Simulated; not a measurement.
Basis sets compared for WO2(SMe)2 (C2H6O2S2W). Total charge 0; singlet. Geometry r2SCAN-D4/def2-SVP. The program on 2 threads of AMD EPYC 7R13 on a shared host and a share (18 GiB) of an NVIDIA H100 80GB HBM3; times are rough, and most runs start from earlier orbitals.

Cartesian coordinates in Å:
```
W -0.921 -1.047 -0.947
O -1.903 -1.931 -2.043
O -0.355 -2.012 0.362
S -2.219 0.667 -0.033
C -1.330 0.994 1.544
H -1.249 0.071 2.134
H -1.931 1.734 2.090
H -0.333 1.414 1.359
S 0.945 -0.292 -2.133
C 2.136 0.048 -0.773
H 1.883 0.987 -0.262
H 3.124 0.152 -1.242
H 2.155 -0.785 -0.056
```

In the def2 sets W takes a core potential; there is no spin–orbit coupling. LC-ωPBE has ω = 0.4 bohr⁻¹.

| level | functions | energy (Eh) | HOMO (eV) | LUMO (eV) | wall time |
| --- | --- | --- | --- | --- | --- |
| PBE-D4/def2-SVP | 154 | -1092.9689 | -6.32 | -2.97 | 3.3 s |
| PBE-D4/def2-TZVP | 274 | -1093.5377 | -6.33 | -3.08 | 9 s |
| PBE0-D4/def2-SVP | 154 | -1092.9569 | -7.52 | -2.41 | 4.4 s |
| PBE0-D4/def2-TZVP | 274 | -1093.5258 | -7.48 | -2.47 | 4.9 s |
| LC-ωPBE/def2-TZVP (with forces) | 274 | -1093.6861 | -10.04 | -0.50 | 6.5 s |

Q: Estimate the rows for PBE-D4/def2-TZVPD, PBE0-D4/def2-TZVPD, LC-ωPBE/def2-TZVPD.

A: 
```json
{"level": "PBE-D4/def2-TZVPD", "functions": "343", "energy (Eh)": "-1093.5404", "HOMO (eV)": "-6.36", "LUMO (eV)": "-3.13", "wall time": "8 s"}
{"level": "PBE0-D4/def2-TZVPD", "functions": "343", "energy (Eh)": "-1093.5283", "HOMO (eV)": "-7.49", "LUMO (eV)": "-2.50", "wall time": "12 s"}
{"level": "LC-ωPBE/def2-TZVPD", "functions": "343", "energy (Eh)": "-1093.6893", "HOMO (eV)": "-10.04", "LUMO (eV)": "-0.53", "wall time": "9.5 s"}
```
